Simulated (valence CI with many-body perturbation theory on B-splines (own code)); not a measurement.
# Energy levels of Cm⁴⁵⁺

Computed by relativistic CI+MBPT: five valence electrons over a frozen Dirac-Fock core [Kr] 4d10, a basis of 7 s, 7 p, 7 d, 7 f, 4 g, 2 h functions for each j, with the one-electron correlation potential Σ1 (screened to all orders), the two-electron term Σ2, the three-electron term Σ3, Breit, model QED; selected single and double excitations, second order for the rest, scaled by the run's own slope (own B-spline code, finite nucleus).

No measured spectrum was set against this ion. As an estimate, large intervals hold to a few tenths of a per cent, small ones and those within an open d or f shell to about a per cent. Among the levels kept, up to 930 cm⁻¹ of a level comes from second order outside the variational space, and about a tenth of that is noise between levels of different J, which matters for small intervals. Only levels of the ground parity were solved; by the run's estimate the other parity begins above the list, which can be wrong where configurations are misplaced.

Levels 1 to 45 of 194, with energies above the lowest level, (4f5/2^5) J=5/2. "Leading %" is the weight of the configuration and term that name the level; weights of strongly mixed levels are sums over their largest components and can fall short. In the jj column 3d3/2^4 stands for four electrons in 3d with j = 3/2. Lifetimes count E1, E2, E3, M1 and M2 decay at the calculated energies, and are blank where another channel may lead or the interval is too uncertain; long ones can be off by a factor of two.

| No. | Configuration | Term | J | E (cm⁻¹) | Leading % | Lifetime | Leading jj | g |
| --- | --- | --- | --- | --- | --- | --- | --- | --- |
| 1 | 4f5 | 4G° | 5/2 | 0 | 36 |  | 4f5/2^5 (94 %) | 0.723 |
| 2 | 4f5 | 6H° | 7/2 | 109820 | 45 | 18.1 μs | 4f5/2^4 4f7/2 (94 %) | 0.959 |
| 3 | 4f5 | 6H° | 5/2 | 121770 | 32 | 20.6 μs | 4f5/2^4 4f7/2 (91 %) | 0.912 |
| 4 | 4f5 | 4F° | 3/2 | 128670 | 36 | 34.2 μs | 4f5/2^4 4f7/2 (96 %) | 0.845 |
| 5 | 4f5 | 6F° | 1/2 | 142320 | 42 | 6.90 ms | 4f5/2^4 4f7/2 (90 %) | -0.133 |
| 6 | 4f5 | 2L° | 15/2 | 152890 | 28 |  | 4f5/2^4 4f7/2 (97 %) | 0.994 |
| 7 | 4f5 | 6H° | 9/2 | 153720 | 31 | 358 μs | 4f5/2^4 4f7/2 (84 %) | 1.009 |
| 8 | 4f5 | 4I° | 11/2 | 167130 | 22 | 17.7 ms | 4f5/2^4 4f7/2 (88 %) | 1.010 |
| 9 | 4f5 | 4I° | 13/2 | 172610 | 20 | 12.0 ms | 4f5/2^4 4f7/2 (89 %) | 1.001 |
| 10 | 4f5 | 6F° | 7/2 | 179150 | 24 | 108 μs | 4f5/2^4 4f7/2 (75 %) | 1.105 |
| 11 | 4f5 | 4G° | 9/2 | 200960 | 17 | 302 μs | 4f5/2^4 4f7/2 (77 %) | 1.112 |
| 12 | 4f5 | 4P° | 5/2 | 218570 | 20 | 58.7 μs | 4f5/2^4 4f7/2 (77 %) | 1.300 |
| 13 | 4f5 | 4G° | 11/2 | 226270 | 27 | 590 μs | 4f5/2^4 4f7/2 (75 %) | 1.143 |
| 14 | 4f5 | 4P° | 3/2 | 240260 | 28 | 336 μs | 4f5/2^4 4f7/2 (88 %) | 1.566 |
| 15 | 4f5 | 6H° | 9/2 | 254060 | 27 | 9.00 μs | 4f5/2^3 4f7/2^2 (86 %) | 1.007 |
| 16 | 4f5 | 6F° | 5/2 | 258380 | 30 | 7.68 μs | 4f5/2^3 4f7/2^2 (91 %) | 0.904 |
| 17 | 4f5 | 4M° | 15/2 | 266310 | 34 | 20.3 μs | 4f5/2^3 4f7/2^2 (96 %) | 1.065 |
| 18 | 4f5 | 4F° | 3/2 | 268540 | 50 | 11.9 μs | 4f5/2^3 4f7/2^2 (94 %) | 0.740 |
| 19 | 4f5 | 6H° | 11/2 | 269010 | 40 | 17.7 μs | 4f5/2^3 4f7/2^2 (82 %) | 1.032 |
| 20 | 4f5 | 6H° | 13/2 | 274580 | 34 | 22.7 μs | 4f5/2^3 4f7/2^2 (86 %) | 1.049 |
| 21 | 4f5 | 2P° | 1/2 | 275490 | 54 | 11.8 μs | 4f5/2^3 4f7/2^2 (89 %) | 0.238 |
| 22 | 4f5 | 2G° | 7/2 | 276900 | 26 | 11.5 μs | 4f5/2^3 4f7/2^2 (78 %) | 1.009 |
| 23 | 4f5 | 4M° | 17/2 | 282980 | 54 | 25.5 μs | 4f5/2^3 4f7/2^2 (99 %) | 1.016 |
| 24 | 4f5 | 4G° | 7/2 | 294010 | 38 | 19.6 μs | 4f5/2^3 4f7/2^2 (88 %) | 1.004 |
| 25 | 4f5 | 2D° | 5/2 | 299730 | 20 | 13.6 μs | 4f5/2^3 4f7/2^2 (74 %) | 1.113 |
| 26 | 4f5 | 6F° | 9/2 | 301450 | 31 | 21.7 μs | 4f5/2^3 4f7/2^2 (75 %) | 1.071 |
| 27 | 4f5 | 4L° | 15/2 | 306390 | 50 | 38.5 μs | 4f5/2^3 4f7/2^2 (95 %) | 1.001 |
| 28 | 4f5 | 4H° | 9/2 | 308180 | 32 | 33.1 μs | 4f5/2^3 4f7/2^2 (91 %) | 1.032 |
| 29 | 4f5 | 2N° | 19/2 | 309260 | 34 | 3.51 ms | 4f5/2^3 4f7/2^2 (94 %) | 1.031 |
| 30 | 4f5 | 4D° | 7/2 | 312030 | 29 | 90.3 μs | 4f5/2^4 4f7/2 (58 %) | 1.331 |
| 31 | 4f5 | 2N° | 21/2 | 312090 | 46 | 4.72 s | 4f5/2^3 4f7/2^2 (97 %) | 1.035 |
| 32 | 4f5 | 4P° | 3/2 | 312760 | 36 | 26.2 μs | 4f5/2^3 4f7/2^2 (88 %) | 1.508 |
| 33 | 4f5 | 4H° | 11/2 | 315250 | 24 | 48.6 μs | 4f5/2^3 4f7/2^2 (91 %) | 1.044 |
| 34 | 4f5 | 2M° | 17/2 | 316550 | 50 | 16.5 ms | 4f5/2^3 4f7/2^2 (97 %) | 1.000 |
| 35 | 4f5 | 4K° | 13/2 | 317820 | 45 | 39.8 μs | 4f5/2^3 4f7/2^2 (94 %) | 0.991 |
| 36 | 4f5 | 2K° | 13/2 | 321300 | 32 | 39.0 μs | 4f5/2^3 4f7/2^2 (95 %) | 1.030 |
| 37 | 4f5 | 4G° | 5/2 | 329280 | 39 | 33.1 μs | 4f5/2^3 4f7/2^2 (88 %) | 0.846 |
| 38 | 4f5 | 4F° | 9/2 | 330250 | 24 | 19.2 μs | 4f5/2^3 4f7/2^2 (91 %) | 1.064 |
| 39 | 4f5 | 6F° | 11/2 | 330310 | 26 | 23.4 μs | 4f5/2^3 4f7/2^2 (66 %) | 1.086 |
| 40 | 4f5 | 2K° | 15/2 | 343630 | 39 | 65.4 μs | 4f5/2^3 4f7/2^2 (92 %) | 1.074 |
| 41 | 4f5 | 4G° | 5/2 | 346230 | 38 | 12.7 μs | 4f5/2^3 4f7/2^2 (90 %) | 1.125 |
| 42 | 4f5 | 4D° | 7/2 | 346800 | 24 | 22.9 μs | 4f5/2^3 4f7/2^2 (77 %) | 1.116 |
| 43 | 4f5 | 2H° | 11/2 | 353200 | 40 | 27.5 μs | 4f5/2^3 4f7/2^2 (90 %) | 1.007 |
| 44 | 4f5 | 2D° | 3/2 | 356850 | 27 | 28.2 μs | 4f5/2^3 4f7/2^2 (94 %) | 1.278 |
| 45 | 4f5 | 4H° | 7/2 | 357390 | 27 | 60.4 μs | 4f5/2^3 4f7/2^2 (88 %) | 0.952 |

Where two levels of one J and parity lie close, their mixing, g and order are uncertain.

The ionisation energy to 4f4 5I_4 of the next ion comes out as 2265.3 eV (NIST: 2240 ± 110 eV (theoretical)). All 194 levels together are meant to be complete up to 847330 cm⁻¹.

Time and hardware: the calculation behind this took 4.5 min on one thread of Intel Xeon at 2.3 GHz. The host was shared with other jobs.
